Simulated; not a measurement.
Results of a calculation; reference values are marked as such.
Am77+, configuration [Ar] (the NIST ground configuration). Level of theory: non-relativistic Kohn-Sham, PBE, spin-polarised, spherical densities, point nucleus; relativity is left out, which matters for an element this heavy (a radial shooting solver on a logarithmic mesh with Libxc functionals).

Unscreened Slater integrals over Kohn-Sham orbitals (cm^-1). They are taken over the spin-up orbitals.

integral,value
"F0(3p,3p)",1356500
"F2(3p,3p)",682270
"F0(3p,3s)",1310000
"G1(3p,3s)",825840
"F0(3p,2p)",1783300
"F2(3p,2p)",471460
"G0(3p,2p)",182870
"G2(3p,2p)",205500
"F0(3p,2s)",1716500
"G1(3p,2s)",151550
"F0(3s,3s)",1273000
"F0(3s,2p)",1666700
"G1(3s,2p)",175710
"F0(3s,2s)",1621100
"G0(3s,2s)",139160
"F0(2p,2p)",3594800
"F2(2p,2p)",1729000
"F0(2p,2s)",3230700
"G1(2p,2s)",1784300
"F0(2s,2s)",3007800

The run behind this needed 0.09 s on one thread (processor not recorded).
